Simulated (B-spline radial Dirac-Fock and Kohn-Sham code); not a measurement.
**Rf⁺: L3-M45M45 lines in intermediate coupling**

System: Rf⁺, [Rn] 5f14 6d1 7s2 (predicted ground configuration).

Input file task.json (cfg lists n, l and occupation; rrms is the nuclear radius in fm):

```json
{"items": [{
  "Z": 104,
  "q": 1,
  "cfg": [[1, 0, 2], [2, 0, 2], [2, 1, 6], [3, 0, 2], [3, 1, 6], [3, 2, 10], [4, 0, 2], [4, 1, 6], [4, 2, 10], [4, 3, 14], [5, 0, 2], [5, 1, 6], [5, 2, 10], [5, 3, 14], [6, 0, 2], [6, 1, 6], [6, 2, 1], [7, 0, 2]],
  "A": 267,
  "rrms": 5.9532,
  "do": ["binding", "quiet", "double"]
}]}
```

Launch: `python xray_run.py task.json out`

These are calculated numbers from a radial finite-basis atomic code; the model is Dirac-Fock energy differences between relaxed states, corrected for Breit and QED terms. The two-hole levels come from diagonalising the Coulomb interaction among the jj configurations; intensities are independent-particle Coulomb rates. Kinetic energies are from the vacuum level. Correlation and solid-state effects are left out. Open outer shells are spectators and are not coupled to the holes.

| kinetic energy (eV) | J | leading jj holes (weight) | leading LS term (weight) |
| --- | --- | --- | --- |
| 12050.5 | 0 | M4M4 (1.00) | ³P0 (0.56) |
| 12085.8 | 2 | M4M4 (1.00) | ³F2 (0.65) |
| 12386.8 | 4 | M4M5 (1.00) | ¹G4 (0.83) |
| 12387.8 | 1 | M4M5 (1.00) | ³P1 (1.00) |
| 12394.6 | 2 | M4M5 (1.00) | ³P2 (0.51) |
| 12409.1 | 3 | M4M5 (1.00) | ³F3 (1.00) |
| 12676.5 | 0 | M5M5 (1.00) | ¹S0 (0.56) |
| 12707.0 | 2 | M5M5 (1.00) | ¹D2 (0.48) |
| 12719.5 | 4 | M5M5 (1.00) | ³F4 (0.83) |

The intensity is shared as follows: 12386.8 eV 47.2 %, 12719.5 eV 26.0 %, 12409.1 eV 8.1 %, 12707.0 eV 7.6 %, 12394.6 eV 6.1 %, 12085.8 eV 2.7 %, 12676.5 eV 1.4 %, 12050.5 eV 0.5 %, 12387.8 eV 0.4 %.

The strongest line, by its leading LS label ¹G4, lies at 12386.8 eV. The mean weight of the leading component is 1.00 in jj and 0.71 in LS coupling, so jj labels describe these levels better.
